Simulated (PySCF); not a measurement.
# Dipole response of Rn⁺ (radon, charge +1)

[Xe] 4f14 5d10 6s2 6p5, 2P determinant. All numbers are calculated (PySCF 2.14, scalar relativity through the core potential, in aug-cc-pwCVTZ-PP with ECP60MDF (8s7p6d4f1g, 96 functions)). Coupled (time-dependent) response in atomic units; α is the mean over directions.

| method | mean α (bohr³) | α xx, yy, zz | C₆ (like pair) | S(−4) |
| --- | --- | --- | --- | --- |
| UHF | 21.61 | 20.44, 22.20, 22.20 | 219.8 | 70.07 |
| PBE | 22.58 | 21.13, 23.30, 23.30 | 230.8 | 80.56 |
| PBE0 | 22.08 | 20.73, 22.75, 22.75 | 225.0 | 75.16 |

S(−4) is the Cauchy moment in α(ω) = α(0) + S(−4) ω² + …

Spin-orbit coupling is absent.

α(iu) at PBE:

```json
{"u (hartree)": "0", "α(iu) (bohr³)": "22.58"}
{"u (hartree)": "0.0500", "α(iu) (bohr³)": "22.38"}
{"u (hartree)": "0.100", "α(iu) (bohr³)": "21.80"}
{"u (hartree)": "0.200", "α(iu) (bohr³)": "19.84"}
{"u (hartree)": "0.300", "α(iu) (bohr³)": "17.36"}
{"u (hartree)": "0.500", "α(iu) (bohr³)": "12.75"}
{"u (hartree)": "0.750", "α(iu) (bohr³)": "8.793"}
{"u (hartree)": "1.00", "α(iu) (bohr³)": "6.394"}
{"u (hartree)": "1.50", "α(iu) (bohr³)": "3.902"}
{"u (hartree)": "2.00", "α(iu) (bohr³)": "2.700"}
{"u (hartree)": "3.00", "α(iu) (bohr³)": "1.565"}
{"u (hartree)": "5.00", "α(iu) (bohr³)": "0.7307"}
```

For an ion, C₆ is the dispersion term alone; charge-induced terms of lower order in 1/R come first.

The components differ because the open shell of this determinant is not spherical; for a pure term their mean is the scalar polarisability.

Energies and moments cover only the electrons outside the core potential. Spin-orbit coupling, absent here, splits the open shell strongly.
